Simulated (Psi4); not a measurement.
CH$_{3}$Cl, charge +1, doublet, at a GFN2-xTB geometry (a state made from the parent by changing its charge; the spin is typed, not shown lowest).

The Psi4 input:
```
memory 2 GB

molecule {
1 2
C    -1.08267077   -0.02114820   -0.03195800
Cl    0.64065512    0.01251415    0.01891069
H    -1.42859924   -0.67442261   -0.85033520
H    -1.48611056   -0.40516877    0.91985068
H    -1.48040265    0.99374007   -0.19924927
}

set {
  basis pcseg-1
  reference uks
}

energy('r2scan')
print_variables()
```

### Question
Estimate the number of basis functions that R2SCAN/pcseg-1 (Psi4) returns for this input.

### Answer
47

### Question
What nuclear repulsion energy does R2SCAN/pcseg-1 give?

### Answer
52.3227 Eh

### Question
Estimate the total energy that R2SCAN/pcseg-1 returns for this input.

### Answer
-499.6037 Eh

### Question
What is the computed <S^2> (R2SCAN/pcseg-1)?

### Answer
0.754

These values belong to the state on which the SCF converged, which isn't shown to be the lowest.
